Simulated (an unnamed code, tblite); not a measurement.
Species of one formula, C2H8Mg2 (singlet), each relaxed with r2SCAN-D4/def2-SVP in the unnamed code.

The xTB rows come from tblite. Correlated methods freeze 4 core orbitals; core or outer-core shells of Mg are correlated, in sets that lack core-valence functions.

Other spin states weren't relaxed.

A: (MeMg-mu-H)2 (C2H8Mg2)

```tsv
atom	x (Å)	y (Å)	z (Å)
C1	-2.809	1.181	1.714
C2	2.813	-1.183	-1.705
Mg3	-1.137	0.484	0.667
Mg4	1.122	-0.465	-0.706
H5	-0.530	-1.142	-0.082
H6	0.510	1.164	0.035
H7	-3.754	0.749	1.339
H8	-2.918	2.279	1.659
H9	-2.761	0.928	2.789
H10	3.442	-0.373	-2.115
H11	3.467	-1.778	-1.041
H12	2.556	-1.844	-2.552
```

B: (HMg-mu-Me)2 (C2H8Mg2)

```xyz
12

C     0.706   -1.622    0.264
C    -0.709    1.624   -0.239
Mg    1.260    0.551    0.061
Mg   -1.257   -0.553   -0.081
H     2.848    1.173    0.106
H    -2.835   -1.187   -0.230
H     1.324   -1.986   -0.583
H     0.016   -2.469    0.453
H     1.382   -1.669    1.143
H    -1.136    1.784   -1.250
H    -0.053    2.508   -0.102
H    -1.546    1.845    0.456
```

Question: Estimate their order by electronic energy at r2SCAN0-D4/def2-TZVP, counted from the lowest.

Answer: A (0.00) < B (0.26), in eV.

Question: Do the other levels pick the same lowest one?

Answer: Not GFN2-xTB. Energies above each level's lowest (eV):

```
               level     A     B
            GFN1-xTB  0.00  1.23
            GFN2-xTB  0.29  0.00
           HF/STO-3G  0.00  0.90
         HF/def2-SVP  0.00  0.43
        HF/def2-TZVP  0.00  0.44
     PBE-D4/def2-SVP  0.00  0.30
    PBE-D4/def2-TZVP  0.00  0.31
 r2SCAN-D4/def2-TZVP  0.00  0.24
    PBE0-D4/def2-SVP  0.00  0.28
   PBE0-D4/def2-TZVP  0.00  0.30
r2SCAN0-D4/def2-TZVP  0.00  0.26
  BHLYP-D4/def2-TZVP  0.00  0.35
        MP2/def2-SVP  0.00  0.39
       MP2/def2-TZVP  0.00  0.31
       CCSD/def2-SVP  0.00  0.39
    CCSD(T)/def2-SVP  0.00  0.39
```
Point groups (tolerance 0.1 Å): A not assigned, B C2.

Timing (inputs of 12 atoms), on Intel Xeon Platinum 8259CL: MP2/def2-TZVP single point in the unnamed code (2 runs), 2.4 to 2.7 s each on 2 threads; BHLYP-D4/def2-TZVP single point in the unnamed code (2 runs), 3.2 to 3.5 s each on 2 threads; CCSD(T)/def2-SVP single point in the unnamed code (2 runs), 11 s each on 2 threads. The times give a sense of scale, and aren't a controlled comparison. The hosts were shared with other jobs. The unnamed code was a development build.
